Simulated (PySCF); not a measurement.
Input for PySCF:
```python
from pyscf import gto, scf, dft

mol = gto.M(
    atom='''
C    -0.01583438    0.01152779    1.49894858
C    -0.00222843    0.02374520    0.20492787
H    -0.02223869   -0.69129602    2.29786866
C     0.00269449    1.29161997   -0.60733811
H    -0.00662782    2.16401956    0.03942821
H     0.89090871    1.32760594   -1.23693731
H    -0.87224194    1.32254452   -1.25552371
C     0.01033407   -1.24161286   -0.64220029
H     0.00629703   -2.13018294   -0.01726348
H    -0.86735589   -1.25472468   -1.28612343
H     0.90146410   -1.24964698   -1.26747727
''',
    basis='lanl2dz',
    spin=1,
    verbose=3,
)

mf = dft.UKS(mol)
mf.xc = 'm062x'
mf = mf.density_fit(auxbasis='def2-universal-jkfit')
mf.kernel()
```

Q: Estimate the dipole moment that DF-M062X/LANL2DZ run with PySCF returns for this input.

A: 1.11 D

Q: Predict the nuclear repulsion energy from DF-M062X/LANL2DZ.

A: 112.5145 Eh

Q: What number of basis functions does DF-M062X/LANL2DZ give?

A: 50

Q: What is the computed HOMO energy (DF-M062X/LANL2DZ)?

A: -7.55 eV

Q: Give the Mulliken (on the basis functions themselves) charges in atom order at the level DF-M062X/LANL2DZ.

A: C1 -0.42, C2 0.28, H3 0.24, C4 -0.68, H5 0.23, H6 0.21, H7 0.21, C8 -0.69, H9 0.22, H10 0.21, H11 0.21

These values belong to the state on which the SCF converged, which isn't shown to be the lowest.
